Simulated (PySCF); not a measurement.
Isomers of C5H11NOSi2, mass 157.038 u with the commonest isotopes. Theory: PBE0/pcSseg-1 in PySCF (dipole) on a GFN2-xTB geometry, gas phase. One conformer each, none proved a minimum here; rigid rotors.

Question: Order these by rotational constant B, largest first.
A. `[CH3:1][C:2](=[O:3])[NH:4][Si@H:5]1[CH:6]=[CH:7][CH2:8][SiH2:9]1` with C1–C2–N4–Si5 180°, C2–N4–Si5–C6 -172°, N4–Si5–C6–C7 126°, C6–C7–C8–Si9 -9°, C7–C8–Si9–Si5 11°, N4–Si5–Si9–C8 -118°
B. `[CH2:1]=[N:2][C:3]1=[C:4]([CH2:5][CH2:6][OH:7])[SiH2:8][SiH2:9]1` with C1–N2–C3–C4 -103°, C3–C4–C5–C6 -152°, C4–C5–C6–O7 -53°, C5–C6–O7–H -59°
C. `[CH2:1]=[N:2][SiH2:3][Si@@H:4]([C:5]#[C:6][CH3:7])[O:8][CH3:9]` with C1–N2–Si3–Si4 -114°, N2–Si3–Si4–C5 72°, Si3–Si4–O8–C9 -176°
D. `[N:1]#[C:2][SiH2:3][O:4][SiH2:5][CH2:6][CH:7]1[CH2:8][CH2:9]1` with C2–Si3–O4–Si5 15°, Si3–O4–Si5–C6 55°, O4–Si5–C6–C7 -49°, Si5–C6–C7–C8 161°
E. `[CH2:1]=[CH:2][SiH2:3][CH2:4][C@@H:5]([C:6]#[N:7])[O:8][SiH3:9]` with C1–C2–Si3–C4 140°, C2–Si3–C4–C5 79°, Si3–C4–C5–C6 -70°, C4–C5–O8–Si9 78°

Answer: D (931.8 MHz), B (897.0 MHz), C (781.4 MHz), A (718.6 MHz), E (689.6 MHz).

Question: Order these by dipole moment, smallest first.
A. `[CH3:1][C:2](=[O:3])[NH:4][Si@H:5]1[CH:6]=[CH:7][CH2:8][SiH2:9]1` with C1–C2–N4–Si5 180°, C2–N4–Si5–C6 -172°, N4–Si5–C6–C7 126°, C6–C7–C8–Si9 -9°, C7–C8–Si9–Si5 11°, N4–Si5–Si9–C8 -118°
B. `[CH2:1]=[N:2][C:3]1=[C:4]([CH2:5][CH2:6][OH:7])[SiH2:8][SiH2:9]1` with C1–N2–C3–C4 -103°, C3–C4–C5–C6 -152°, C4–C5–C6–O7 -53°, C5–C6–O7–H -59°
C. `[CH2:1]=[CH:2][SiH2:3][CH2:4][C@@H:5]([C:6]#[N:7])[O:8][SiH3:9]` with C1–C2–Si3–C4 140°, C2–Si3–C4–C5 79°, Si3–C4–C5–C6 -70°, C4–C5–O8–Si9 78°
D. `[N:1]#[C:2][SiH2:3][O:4][SiH2:5][CH2:6][CH:7]1[CH2:8][CH2:9]1` with C2–Si3–O4–Si5 15°, Si3–O4–Si5–C6 55°, O4–Si5–C6–C7 -49°, Si5–C6–C7–C8 161°

Answer: B (2.93 D), D (3.08 D), A (3.47 D), C (3.70 D).

Question: Order these by radius of gyration √(Σ m r²/M), largest first.
A. `[CH2:1]=[N:2][SiH2:3][Si@@H:4]([C:5]#[C:6][CH3:7])[O:8][CH3:9]` with C1–N2–Si3–Si4 -114°, N2–Si3–Si4–C5 72°, Si3–Si4–O8–C9 -176°
B. `[CH2:1]=[N:2][C:3]1=[C:4]([CH2:5][CH2:6][OH:7])[SiH2:8][SiH2:9]1` with C1–N2–C3–C4 -103°, C3–C4–C5–C6 -152°, C4–C5–C6–O7 -53°, C5–C6–O7–H -59°
C. `[CH2:1]=[CH:2][SiH2:3][CH2:4][C@@H:5]([C:6]#[N:7])[O:8][SiH3:9]` with C1–C2–Si3–C4 140°, C2–Si3–C4–C5 79°, Si3–C4–C5–C6 -70°, C4–C5–O8–Si9 78°

Answer: A (2.605 Å), C (2.484 Å), B (2.327 Å).

```csv
SMILES,point group,Ia (u·Å²),Ib (u·Å²),Ic (u·Å²),κ,μa (D),μb (D),μc (D)
C=NC1=C(CCO)[SiH2][SiH2]1,C1,307.72,563.44,828.89,-0.44,0.04,2.30,1.81
C=C[SiH2]C[C@@H](C#N)O[SiH3],C1,290.89,732.84,913.89,-0.77,1.55,2.59,2.15
C=N[SiH2][Si@@H](C#CC)OC,C1,453.06,646.75,1032.18,-0.07,1.86,2.10,0.78
CC(=O)N[Si@H]1C=CC[SiH2]1,C1,206.91,703.30,818.93,-0.89,0.16,2.68,2.20
N#C[SiH2]O[SiH2]CC1CC1,C1,384.64,542.35,792.36,-0.13,1.13,2.23,1.80
```

Time and hardware: 5 timed runs behind this (PBE0/pcSseg-1 NMR shielding; inputs of 20 atoms) needed 50 s to 1.8 min of wall time each (median 56 s), on one thread of various Arm Neoverse and Intel Xeon processors. The hosts were shared with other jobs, which can slow a run.
